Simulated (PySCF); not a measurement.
Cl₃GaH₂S, neutral, multiplicity 1. Atoms are numbered in the order given.

```xyz
7

Ga     0.2366     0.1643    -0.0135
Cl     1.4741    -0.9226    -1.3827
Cl     0.6320    -0.1017     2.0837
Cl    -0.5833     2.0492    -0.6175
S     -1.8396    -1.2270    -0.1554
H     -1.3475    -2.2416     0.5854
H     -2.4408    -0.6427     0.9016
```

Geometry optimised at ωB97X-D3(BJ)/def2-SVP. The geometry has at least one imaginary mode, so it is a saddle point at that level. The structure was generated by enumeration; whether it is a known compound was not checked.

The numbers are results of PBE0/pcSseg-1 in PySCF, not measurements.

GIAO shieldings, no solvent; atoms listed in one row are averaged. δ = σ(ref) − σ: ³⁵Cl against HCl (σ = 945.9 ppm); ³³S against H2S (σ = 716.7 ppm); ¹H against TMS (σ = 31.56 ppm), references at their B3LYP-D3(BJ)/def2-TZVP geometries, non-relativistic (without spin–orbit terms, shifts of atoms bonded to Cl or Br come out too high).

Task: Estimate the chemical shifts. (Estimate from the structure and the level; the computed values follow.)

Result: 
| nucleus | atoms | count | δ (ppm) |
|---|---|---|---|
| ³⁵Cl | Cl3 | 1 | 80.5 |
| ³⁵Cl | Cl4 | 1 | 51.9 |
| ³⁵Cl | Cl2 | 1 | 51.1 |
| ³³S | S5 | 1 | 97.6 |
| ¹H | H6, H7 | 2 | 3.28 |
